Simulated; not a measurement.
Results of a calculation; reference values are marked as such.
Species: Sr35+. Configuration: [He] 2s1. Code: a radial shooting solver on a logarithmic mesh with Libxc functionals. Model: non-relativistic Kohn-Sham, TPSS, spin-polarised, spherical densities, point nucleus; open shells are filled with parallel spins first (spin-orbit coupling, left out, can overturn this in heavy ions); meta-GGA in the generalised Kohn-Sham scheme; relativity is left out, which matters for an element this heavy.

Unscreened Slater integrals over Kohn-Sham orbitals (cm^-1). They are taken over the spin-up orbitals.

integral     value
F0(2s,2s)  1213900
F0(2s,1s)  1694100
G0(2s,1s)   173170
F0(1s,1s)  5159900

Cost: the run behind this took 0.12 s (wall time) on one thread (processor not recorded).
